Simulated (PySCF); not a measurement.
# C4H6ClNSi: full NMR table

| Quantity | Value |
| --- | --- |
| Formula | C4H6ClNSi |
| SMILES | C=C(C#N)C[SiH2]Cl |
| InChI | InChI=1S/C4H6ClNSi/c1-4(2-6)3-7-5/h1,3,7H2 |
| Point group of the computed structure | C1 |
| Degrees of unsaturation | 3 |
| Carbon signals | 4 |
| Proton signals | 4 |

Atoms are numbered as in `[CH2:1]=[C:2]([C:3]#[N:4])[CH2:5][SiH2:6][Cl:7]`. Each H is labelled by its parent atom. Ha(C1) is cis to C3; Hb(C1) is trans to C3.

- geometry from GFN2-xTB
- GIAO PBE0/pcSseg-1 shieldings
- run in PySCF 2.14.0 with density-fitted response routines
- averaged over atoms made equivalent by symmetry, fast rotation or ring inversion, no solvent model, relativity neglected, single conformer

Chemical shifts δ = σref − σ; $^{1}$H, $^{13}$C, $^{29}$Si vs TMS; NH3 for $^{15}$N, all at this level.

| carbon | δC, type | δH (multiplicity) | HMBC from (2–3 bonds) | span of the C tensor (ppm) |
| --- | --- | --- | --- | --- |
| C1 | 139.8, CH2 | Ha(C1) 6.25 (br s); Hb(C1) 6.04 (br s) | H(C5) | 231 |
| C2 | 123.6, C | – | Ha(C1), Hb(C1), H(Si6), H(C5) | 208 |
| C3 | 123.6, C | – | Ha(C1), Hb(C1), H(C5) | 353 |
| C5 | 30.0, CH2 | 2.02 (t) | Ha(C1), Hb(C1), H(Si6) | 30 |

Other nuclei:
| atoms | nucleus | environment | δ (ppm) | σ (ppm) |
| --- | --- | --- | --- | --- |
| H(Si6) | $^{1}$H | hydrogen on a silicon bonded to C, Cl | 5.15 | 26.57 |
| Si6 | $^{29}$Si | silicon bonded to C, Cl, 2 H | -18.8 | 368.0 |
| N4 | $^{15}$N | nitrile nitrogen | 316.4 | -48.6 |

Carbon types of the structure: 2 × C, 2 × CH2, leaving 2 H on heteroatoms. δC 139.8: terminal =CH2 carbon; the olefinic region. δC 123.6: nitrile carbon; this is the usual window of a C≡N carbon, which has no attached hydrogen. δC 123.6: fully substituted alkene carbon; the olefinic region. δH 6.25, 6.04: hydrogen on a terminal =CH2 carbon; attached to an sp2 carbon and in the plane of the double bond. δH 2.02: hydrogen on an allylic sp3 CH2 bonded to Si; allylic position.

Shifts are as computed. Against solution values, carbons near 30 ppm lie about +3 ppm off and those near 130 ppm about +5 ppm. Of 1211 compounds with measured shifts, 218 miss one by over three times the rms of a fit or turn the order of signals round; such compounds aren't used in these exercises. Experimental scales use liquid or dissolved standards, which lie at an offset from isolated NH3 (liquid NH3: subtract about 20 ppm). Unscaled 15N shifts of sp2 nitrogen come out 20 to 40 ppm too high even then. Multiplicities follow the n + 1 count of equivalent neighbours, as no J values were calculated; m marks all less simple cases, F and P coupling included.

Timing: the PBE0/pcSseg-1 NMR shielding run behind this (13 atoms in its input) needed 21 s on one thread of Arm Neoverse V2, with a peak memory of 0.74 GiB. The host was shared, so the time is rough.
